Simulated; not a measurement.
All-electron atom: Md40+ in [Kr] 4d10 4f14 5s1.

Calculated with a radial shooting solver on a logarithmic mesh with Libxc functionals: Dirac Kohn-Sham, BLYP, spin-unpolarised, spherical densities, finite nucleus; Fermi nuclear charge, rms radius 5.89 fm (estimated from 0.836 A^(1/3) + 0.57 fm).

Energy parts (eV):
| part | energy |
|---|---|
| total | -951867.26 |
| kinetic | 1239078.50 |
| electron-nucleus | -2433857.00 |
| Hartree | 256965.44 |
| exchange-correlation | -14054.20 |

Orbitals (lengths in bohr, moments of r in powers of bohr):
orbital  occ.  eigenvalue (eV)      <r>  small-component weight
1s1/2       2        -147222.1  0.01181                1.59e-01
2s1/2       2        -29665.94  0.04863                3.82e-02
2p1/2       2        -28799.83  0.03875                3.86e-02
2p3/2       4        -22633.30  0.05027                3.12e-02
3s1/2       2        -8717.276   0.1271                1.34e-02
3p1/2       2        -8311.120   0.1185                1.34e-02
3p3/2       4        -6849.075   0.1390                1.12e-02
3d3/2       4        -6211.367   0.1191                1.11e-02
3d5/2       6        -5931.710   0.1250                1.06e-02
4s1/2       2        -3292.372   0.2714                5.14e-03
4p1/2       2        -3101.443   0.2676                5.05e-03
4p3/2       4        -2690.587   0.3045                4.24e-03
4d3/2       4        -2389.618   0.2960                4.04e-03
4d5/2       6        -2315.430   0.3061                3.86e-03
4f5/2       6        -1921.961   0.2844                3.53e-03
4f7/2       8        -1900.451   0.2890                3.46e-03
5s1/2       1        -1656.717   0.5086                2.22e-03
5p1/2       0        -1570.508   0.5144                2.15e-03
5p3/2       0        -1427.787   0.5665                1.91e-03
6s1/2       0        -1016.918   0.8287                1.22e-03

The highest occupied level is 5s1/2 at -1656.7 eV. The density falls to 0.001 e/bohr^3 at r = 1.08 bohr.

Time and hardware: the calculation behind this needed 0.12 s (wall time) on one thread (processor not recorded).
